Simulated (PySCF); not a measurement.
## Two-dimensional NMR puzzle

Compound of formula C$_{8}$H$_{9}$Cl. Correlations simulated from computed shifts and the bond graph:

HSQC (one-bond C–H):
```csv
δH,δC
7.54,135.4
7.44,134.2
7.43,131.8
7.28,131.1
2.62,34.9
1.20,22.3
```

COSY cross peaks (H two or three bonds apart, from the bond graph; peaks can be absent where the dihedral angle is near 90°):
```csv
δH,δH
7.54,7.43
7.54,7.28
2.62,1.20
```

HMBC (two and three bonds, from the bond graph):
```csv
δH,δC
7.54,"153.4, 146.1, 131.8, 131.1"
7.44,"153.4, 146.1, 131.8, 131.1, 34.9"
7.43,"146.1, 135.4, 134.2, 131.1"
7.28,"153.4, 135.4, 134.2, 131.8, 34.9"
2.62,"153.4, 134.2, 131.1, 22.3"
1.20,"153.4, 34.9"
```

Carbons without hydrogens: δ 153.4, 146.1.

How the numbers were obtained: shielding tensors at PBE0/pcSseg-1 (GIAO), GFN2-xTB geometry, in PySCF 2.14.0 with density-fitted response routines (one computed conformer, no solvent, one averaged value for each set of equivalent atoms, non-relativistic).

Shifts are taken against calculated references (same method and geometry level): ¹H, ¹³C vs TMS.

Exchangeable hydrogens are left out of these lists.

Work out the connectivity.

## Answers

1-chloro-3-ethylbenzene (C1(Cl)=CC(CC)=CC=C1).

Atoms are numbered as in `[CH3:1][CH2:2][c:3]1[cH:4][cH:5][cH:6][c:7]([Cl:8])[cH:9]1`; H(Xn) means a hydrogen on atom n.

- δC 153.4 is C3, a substituted aromatic carbon.
- δC 146.1 is C7, an aromatic carbon bearing chlorine.
- δC 135.4 is C5, an aromatic CH (δH 7.54).
- δC 134.2 is C9, an aromatic CH (δH 7.44).
- δC 131.8 is C6, an aromatic CH (δH 7.43).
- δC 131.1 is C4, an aromatic CH (δH 7.28).
- δC 34.9 is C2, an sp3 CH2 on an aromatic ring (δH 2.62).
- δC 22.3 is C1, a methyl carbon (δH 1.20).
- HMBC from δH 7.54 reaches the proton-free carbons C3, C7.
- HMBC from δH 7.44 reaches the proton-free carbons C3, C7.
- HMBC from δH 7.43 reaches the proton-free carbon C7.
- HMBC from δH 7.28 reaches the proton-free carbon C3.
- COSY links 7.54–7.43, 7.54–7.28, 2.62–1.20.

This is the structure that produced the data.

Carbons that carry Cl, above all several Cl atoms, come out too deshielded, partly because spin–orbit coupling is missing. Shifts are as computed. Against solution values, carbons near 30 ppm lie about +3 ppm off and those near 130 ppm about +5 ppm; carbons on Cl a further +6 ppm. Of 1211 compounds with measured shifts, 218 miss one by over three times the rms of a fit or turn the order of signals round; such compounds aren't used in these exercises.

Timing: the PBE0/pcSseg-1 NMR shielding run behind this (18 atoms in its input) took 31 s of wall time on one thread (processor not recorded).
